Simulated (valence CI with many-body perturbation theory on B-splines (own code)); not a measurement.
Values are calculated unless marked as measured or tabulated.
**From CI to CI+MBPT in Fm LXIX**

Method: valence CI with perturbative core correlation (CI+MBPT): four valence electrons over a frozen Dirac-Fock core [Ar] 3d10, a basis of 11 s, 11 p, 9 d, 7 f, 5 g, 2 h, 1 i functions for each j, with the one-electron correlation potential Σ1, the two-electron term Σ2, the three-electron term Σ3, Breit, model QED; selected CI, second order for the rest (own B-spline code, finite nucleus).

The last digits are not significant, and no measured levels were compared; by estimate large intervals hold to a few tenths of a per cent, small ones and those within an open d or f shell to about a per cent.

Each rung adds one term. CI alone is the Dirac-Coulomb CI over the frozen core; QED comes last and gives the full result, which names the levels. Energies are above (4s^2 4p1/2^2) J=0 on the same rung, in × 10³ cm⁻¹.

Levels are named by their leading jj configuration (3d3/2^4 stands for four electrons in 3d with j = 3/2), which in mixed levels can hold well under half, so a name can repeat and another be missing.

```tsv
Level	CI alone
(4s^2 4p1/2 4p3/2) J=1	3969.1
(4s^2 4p1/2 4p3/2) J=2	4021.7
(4s 4p1/2^2 4p3/2) J=2	5366.0
(4s 4p1/2^2 4p3/2) J=1	5546.0
(4s^2 4p1/2 4d3/2) J=2	5988.4
(4s^2 4p1/2 4d3/2) J=1	6240.1
(4s^2 4p1/2 4d5/2) J=2	6909.5
(4s^2 4p1/2 4d5/2) J=3	6925.0
(4s 4p1/2^2 4d3/2) J=1	7398.8
(4s 4p1/2^2 4d3/2) J=2	7451.7
(4s^2 4p3/2^2) J=2	8030.9
(4s^2 4p3/2^2) J=0	8144.2
(4s 4p1/2^2 4d5/2) J=3	8287.9
(4s 4p1/2^2 4d5/2) J=2	8389.1
(4s^2 4p1/2 4f5/2) J=3	9052.0
(4s^2 4p1/2 4f5/2) J=2	9132.6
```

What do these energies become with core correlation, Breit and QED?

(4s^2 4p1/2 4p3/2) J=1 3935.9 (-33.21); (4s^2 4p1/2 4p3/2) J=2 3986.6 (-35.07); (4s 4p1/2^2 4p3/2) J=2 5327.0 (-39.02); (4s 4p1/2^2 4p3/2) J=1 5501.7 (-44.31); (4s^2 4p1/2 4d3/2) J=2 5936.0 (-52.47); (4s^2 4p1/2 4d3/2) J=1 6178.0 (-62.08); (4s^2 4p1/2 4d5/2) J=2 6842.8 (-66.66); (4s^2 4p1/2 4d5/2) J=3 6857.7 (-67.35); (4s 4p1/2^2 4d3/2) J=1 7342.7 (-56.10); (4s 4p1/2^2 4d3/2) J=2 7393.9 (-57.83); (4s^2 4p3/2^2) J=2 7963.4 (-67.50); (4s^2 4p3/2^2) J=0 8076.8 (-67.48); (4s 4p1/2^2 4d5/2) J=3 8216.3 (-71.53); (4s 4p1/2^2 4d5/2) J=2 8316.9 (-72.20); (4s^2 4p1/2 4f5/2) J=3 8974.4 (-77.63); (4s^2 4p1/2 4f5/2) J=2 9056.0 (-76.66).

How does the ionisation energy move along the ladder, and which term matters most?

CI alone 5428.4, + Σ1 5430.8, + Σ2 5431.6, + Σ3 5431.4, + Breit 5421.0, + QED 5420.3 eV. The largest step is Breit, -10.3 eV. NIST lists 5420 ± 50 eV (theoretical).

The run behind this took 3.5 min (wall time) on one thread of Arm Neoverse V1. The host was shared with other jobs, which can slow a run.
